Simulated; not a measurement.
A made-up structure of CHF2Si (charge -1), singlet:

F1  (1.276, -0.695, 0.569)
C2  (0.242, -0.252, 0.171)
F3  (-0.911, -1.104, 0.436)
Si4  (0.471, 1.124, -0.517)
H5  (-1.078, 0.926, -0.659)
(Å)

It is relaxed with PBE-D4/def2-SVPD and then PBE0-D4/def2-TZVPD. Atoms count as bonded within 1.22 times the sum of their covalent radii (H–H: 0.88 Å). The end point is not checked to be a true minimum.

(1) Does its bonding change? (Judge from chemistry; the calculation decides.)

Answers

(1) By the calculation: No: no bond forms or breaks.

Where it ends: The first stage lowers the energy by 2.84 eV in 7 steps. It ends as CHF₂Si ([F][C]([F])[SiH]), total charge -1:
```
5
angstrom
F 1.3755 -0.9626 0.7253
C 0.2782 -0.3229 0.2142
F -0.7546 -1.1687 0.4953
Si 0.3117 1.2458 -0.6063
H -1.2107 1.2083 -0.8286
```

Labels in which every atom is bracketed show which atoms are joined, not bond orders.

For scale, one of the runs: PBE0-D4/def2-TZVPD relaxation, 169 basis functions, launched by `dft run in.yaml --threads 2 --pin off --events-out ev --progress --plain --max-ram 4352MiB`. Hardware: 2 CPU threads of an Arm Neoverse V1, shared host. Wall time about 25 s.
